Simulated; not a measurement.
Reactions of `[NH2][GaH][CH2]F`.

Program: an electronic-structure code. Geometries: PBE0-D4/def2-TZVP. ΔE: electronic, gas phase. CCSD(T)/CBS adds triple-zeta CCSD(T) − MP2 to the extrapolated MP2 energy (def2 sets, frozen cores). This one scheme is used for every species. For Ga outer-core shells are correlated without core-valence functions, which leaves a few kJ/mol of doubt a bond. Scalar relativity is left out up to krypton. Each species was taken in one conformer, which may not be the lowest.

(1) Order these by ΔE at CCSD(T)/CBS, lowest first. (Best estimate.)
A. `[NH2][GaH][CH2]F` + H₂ → `[CH3][GaH][NH2]` + H–F
B. `[NH2][GaH][CH2]F` + `[CH3][AlH][S]C` → `[CH3][GaH][NH2]` + `C[S][AlH][CH2]F`
C. `[NH2][GaH][CH2]F` + `C[SiH](O)O[SiH2]O` → `[NH2][GaH][O][SiH2]O` + `C[SiH](O)CF`
D. `[NH2][GaH][CH2]F` + NH₃ → `[NH2][GaH][NH2]` + `CF`
E. `[NH2][GaH][CH2]F` + `CC(O)F` → `CC(F)[O][GaH][NH2]` + `CF`
F. `[NH2][GaH][CH2]F` + HCl → `[NH2][GaH][CH2]Cl` + H–F
G. `[NH2][GaH][CH2]F` + `C=N` → `N=[CH][GaH][NH2]` + `CF`

Largest T1 diagnostic: 0.014, for `N=[CH][GaH][NH2]`.

Results:

(1) A (-34.0 kcal/mol), E (-22.5 kcal/mol), D (-16.1 kcal/mol), F (-11.4 kcal/mol), G (-3.6 kcal/mol), B (+0.5 kcal/mol), C (+8.9 kcal/mol).

Wall-clock times of runs on species here: PBE0-D4/def2-TZVP vibrational analysis (14 runs), 0.15 s to 4.1 min each. They ran on 2 to 4 threads of various AMD EPYC and Intel Xeon processors (where recorded), plus one NVIDIA H100 GPU for 2 of the runs. Some shared hosts and GPUs; development build.
